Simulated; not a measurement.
Results at the PBE0-D4/def2-TZVP geometry: zero-point energy (PBE0-D4/def2-TZVP) 186.8 kJ/mol; ideal-gas entropy at 298 K and 1 bar (rigid rotor, harmonic PBE0-D4/def2-TZVP) 286 J/(mol·K); size of the dipole moment (B3LYP/def2-TZVPP) 1.81 D.

(1) Which molecule gave them?
A. `CN([SiH2])[SiH3]`•
B. `[Cl][GeH2]`•
C. `CC[C]=O`•
D. `[CH2]C1CO1`•

Answers

(1) D. The others give `CC[C]=O`•: 189.4, 303, 2.64; `CN([SiH2])[SiH3]`•: 222.9, 356, 1.15; `[Cl][GeH2]`•: 40.0, 275, 1.72.

B3LYP here is the variant with VWN-RPA as its local correlation; programs differ in this.

Wall-clock times of runs on species here: PBE0-D4/def2-TZVP vibrational analysis (4 runs), 32 s to 1.7 min each. They ran on 2 to 4 threads of AMD EPYC 9R45 or Intel Xeon Platinum 8488C (where recorded). Some shared hosts; development build.
